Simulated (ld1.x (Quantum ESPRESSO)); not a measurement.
Pseudopotential generation for lanthanum (La): ultrasoft, LDA (PZ), scalar-relativistic.

Input for ld1.x (Quantum ESPRESSO) 7.5:

```
&input
   title='La', zed=57., rel=1, dft='PZ', iswitch=3,
   config='[Xe] 4f0 5d1 6s0 6p0',
   nld=4, rlderiv=2.70, eminld=-11.0, emaxld=5.0, deld=0.04
 /
 &inputp
   pseudotype=3, tm=.true., lloc=-2, rcloc=2.10,
   nlcc=.true.,
   which_augfun='PSQ', rmatch_augfun=0.25,
   file_pseudopw='La.UPF', file_wfcaegen='ae.wfc', file_wfcncgen='nc.wfc', file_beta='beta', file_chi='chi', file_wfcusgen='us.wfc'
 /
8
5S  1  0   2.00   0.00  1.95  2.30  0.0
6S  2  0   0.00   0.00  1.95  2.30  0.0
5P  2  1   6.00   0.00  2.25  2.50  0.0
6P  3  1   0.00   0.00  2.25  2.50  0.0
4D  3  2  10.00   0.00  0.30  0.35  0.0
5D  4  2   1.00   0.00  0.30  0.35  0.0
4F  4  3   0.00   0.00  1.80  1.90  0.0
4F  4  3   0.00   0.35  1.80  1.90  0.0
 &test
   configts(1)='4d10 4f0 5s2 5p6 5d1 6s0 6p0'
 /
```

Command:

```bash
ld1.x < La.in > La.out
```

The program printed (shortened: banner, matrices, multipoles, cross overlaps and the repeated all-electron block are left out):

```
[... start of the log left out ...]
     s(4F/4F) =  1.000000  <r> =   1.1481  <r2> =    1.7246  r(max) =   0.7460
     s(5D/5D) =  1.000000  <r> =   2.5834  <r2> =    7.6840  r(max) =   2.1586
     s(6S/6S) =  1.000000  <r> =   3.6986  <r2> =   15.2499  r(max) =   3.3853
     s(6P/6P) =  1.000000  <r> =   4.4307  <r2> =   21.9350  r(max) =   4.0328

     ------------------------ End of All-electron run ------------------------

     --------------------- Generating US pseudopotential ---------------------

      Generating local potential from pseudized AE potential:
      Matching radius rcloc =   2.1000
      Enforcing V''(0)=0 (lloc=-2)

      Local pseudo, rcloc= 2.079 Estimated cut-off energy=     7.27 Ry

      Computing core charge for nlcc:

       r > 0.48 : true rho core
       r < 0.48 : rho core = a sin(br)/r    a=  55.77  b=   4.81

      Integrated core pseudo-charge :  13.08
      Wfc-us  5S rcutus= 2.298  Estimated cut-off energy=    10.27 Ry
      Wfc-us  6S rcutus= 2.298  Estimated cut-off energy=    20.40 Ry
      Wfc-us  5P rcutus= 2.477  Estimated cut-off energy=    13.64 Ry
      Wfc-us  6P rcutus= 2.477  Estimated cut-off energy=    24.37 Ry
      Wfc-us  4D rcutus= 0.352  Estimated cut-off energy=  1585.37 Ry
      Wfc-us  5D rcutus= 0.352  Estimated cut-off energy=  1631.48 Ry
      Wfc-us  4F rcutus= 1.881  Estimated cut-off energy=    45.03 Ry
      Wfc-us  4F rcutus= 1.881  Estimated cut-off energy=    77.34 Ry

 %%%%%%%%%%%%%%%%%%%%%%%%%%%%%%%%%%%%%%%%%%%%%%%%%%%%%%%%%%%%%%%%%%%%%%%%%%%%%%
     Error in routine find_q (1):
     too many iterations
 %%%%%%%%%%%%%%%%%%%%%%%%%%%%%%%%%%%%%%%%%%%%%%%%%%%%%%%%%%%%%%%%%%%%%%%%%%%%%%

     stopping ...
```

The run stopped because no Bessel wave vectors were found that match the logarithmic derivative at the chosen radius.

The run took about 0.15 s on one core of a shared server CPU.
